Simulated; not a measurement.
FH2IOSi, SMILES `O[SiH](F)I`. Charge 0, multiplicity 1. I takes the def2 core potential.

```xyz
6

O     1.077    0.676   -0.435
Si   -0.008   -0.311    0.252
F    -0.458    0.236    1.673
I    -2.023   -0.477   -1.094
H     0.785    1.500   -0.829
H     0.627   -1.623    0.433
```

(1) List the harmonic frequencies (cm⁻¹, unscaled) at PBE0-D4/def2-TZVP. (An estimate is asked.)

(2) Is this a minimum?

(3) Give the ideal-gas thermochemistry at 298.15 K and 1 bar (rigid rotor, harmonic oscillator; point group C1, symmetry number 1).

Answers

(1) Computed: 164, 202, 260, 339, 390, 759, 819, 846, 893, 984, 2312, 3918.

(2) Yes, all 12 modes are real.

(3) Zero-point energy 71.1 kJ/mol; H(298) − E = 88.0 kJ/mol; entropy 329.1 J/(mol·K), of which translation 174.4, rotation 115.6, vibration 39.1; G(298) − E = -10.1 kJ/mol.

Wall times of runs on this molecule (6 atoms): PBE0-D4/def2-TZVP relaxation, 41 s; PBE0-D4/def2-TZVP vibrational analysis, 99 s. They ran on 2 threads of Arm Neoverse V1. The hosts were shared, so the times are rough. The program was a development build.
